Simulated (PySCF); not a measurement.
**Ionisation energy of Bk(67+) by level of theory**

Bk(67+) [Ar] 3d10 4s2 (1S) → Bk(68+) [Ar] 3d10 4s1 (2S), as a difference of total energies. Calculation: PySCF 2.14, in an even-tempered Gaussian basis (17 s from 12 bohr⁻², ratio 2.5; 14 p from 15 bohr⁻², ratio 2.5; 7 d from 27 bohr⁻², ratio 2.5; 4 f from 67 bohr⁻², ratio 2.7; 4 g from 100 bohr⁻², ratio 2.7); the spin-free X2C one-electron Hamiltonian (Gaussian nucleus). Correlated levels: outer shells: [Ne] frozen; virtual orbitals above 40 to 60 times the deepest correlated orbital energy dropped. The calculations carry no spin-orbit coupling.

```tsv
method	ionisation energy (eV)
UHF	5263.4
LDA	5274.8
PBE	5276.7
PBE0	5273.7
r2SCAN	5267.8
B97-3	5272.4
M06	5270.4
MP2 (outer shells)	5266.4
SCS-MP2 (outer shells)	5266.3
```

How much does correlation contribute at MP2 (outer shells)?

5266.4 − (5263.4) = 3.0 eV, measured against UHF.

Breit and QED terms and the two-electron picture change are absent.

For comparison: 5270 ± 40 eV (theoretical estimate listed by NIST; NIST Atomic Spectra Database, ionization energies).
